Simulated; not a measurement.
Species: Sb3+. Configuration: [Kr] 4d10 5s2.

Calculated with a radial shooting solver on a logarithmic mesh with Libxc functionals: scalar-relativistic Kohn-Sham, HCTH/407, spin-unpolarised, spherical densities, point nucleus.

Energy parts (hartree):
part                        energy
total                  -6483.74839
kinetic                 6780.71621
electron-nucleus      -15627.83731
Hartree                 2536.97872
exchange-correlation    -173.60600

Orbitals (lengths in bohr, moments of r in powers of bohr; <r^-3> diverges for s and p1/2; r(90%) holds 90 % of the orbital's charge):
orbital,occ.,eigenvalue (hartree),r(90%),<r^2>,<r^-3>,<1/r>
1s,2,-1114.498,0.0511,0.001095,-,54.29
2s,2,-170.7692,0.189,0.01773,-,12.41
2p,6,-153.5165,0.174,0.01400,5038,11.92
3s,2,-34.41597,0.486,0.1247,-,4.426
3p,6,-28.78397,0.493,0.1251,945.4,4.214
3d,10,-20.18524,0.480,0.1101,130.5,3.984
4s,2,-6.59563,1.14,0.7049,-,1.760
4p,6,-4.86708,1.25,0.8234,175.5,1.605
4d,10,-2.34529,1.55,1.205,17.38,1.310
5s,2,-1.43101,2.92,4.572,-,0.6440

The highest occupied level is 5s at -38.940 eV. For comparison, the ionisation energy in NIST's Atomic Spectra Database is 43.80 eV (measured). In exact Kohn-Sham theory the highest level is minus the ionisation energy, but local and semilocal functionals leave it too shallow, through self-interaction and a potential that decays too fast; potentials with the right tail come closer. Summed over all electrons, <r^2> = 29.77 bohr^2, which gives a Langevin (diamagnetic) susceptibility term of -23.6 x 10^-6 cm^3/mol. The density falls to 0.001 e/bohr^3 at r = 3.45 bohr.

Run time: the calculation behind this took 0.11 s (wall time) on one thread (processor not recorded).
